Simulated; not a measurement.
Sr, 38 electrons, occupied as [Ar] 3d10 4s2 4p5.5 5s2 4f0.5 (fractional occupations, a model configuration).

All-electron calculation, Dirac Kohn-Sham, PBE, spin-unpolarised, spherical densities, finite nucleus; open shells are shared between the two j in proportion to 2j + 1; Fermi nuclear charge, rms radius 4.224 fm. Program: a radial shooting solver on a logarithmic mesh with Libxc functionals.

Energy parts (Ry):
| part | energy |
|---|---|
| total | -6358.60864 |
| kinetic | 6549.87151 |
| electron-nucleus | -15329.30719 |
| Hartree | 2630.55327 |
| exchange-correlation | -209.72623 |

Orbitals (lengths in bohr, moments of r in powers of bohr; <r^-3> diverges for s and p1/2):
orbital	occ.	eigenvalue (Ry)	<r^-3>	<1/r>	<r^4>	small-component weight
1s1/2	2	-1171.331	-	39.00	0.00001103	1.91e-02
2s1/2	2	-158.9636	-	8.780	0.002120	3.84e-03
2p1/2	2	-144.7057	-	8.751	0.001435	3.83e-03
2p3/2	4	-139.6776	1713	8.411	0.001574	3.73e-03
3s1/2	2	-24.95615	-	2.935	0.1212	9.68e-04
3p1/2	2	-19.77794	-	2.825	0.1324	9.15e-04
3p3/2	4	-19.00692	265.5	2.744	0.1436	8.87e-04
3d3/2	4	-9.92004	36.26	2.521	0.1835	7.71e-04
3d5/2	6	-9.78543	34.87	2.500	0.1887	7.63e-04
4s1/2	2	-3.38437	-	1.001	6.491	1.86e-04
4p1/2	1.83333	-2.09545	-	0.8771	11.46	1.47e-04
4p3/2	3.66667	-2.00678	30.63	0.8561	12.47	1.42e-04
5s1/2	2	-0.44237	-	0.3267	451.1	2.54e-05
4f5/2	0.214286	-0.02074	0.00009238	0.04062	710900	3.65e-07
4f7/2	0.285714	-0.02074	0.00009238	0.04062	710900	3.65e-07

The highest occupied level is 4f7/2 at -0.282 eV. The density falls to 0.001 e/bohr^3 at r = 5.07 bohr. Summed over all electrons, <r^2> = 434.2 bohr^2, which gives a Langevin (diamagnetic) susceptibility term of -344 x 10^-6 cm^3/mol.

Empty levels of this run are not shown, since the potential may be unsettled where no density lies.

Cost: the run behind this took 0.49 s on one thread (processor not recorded).
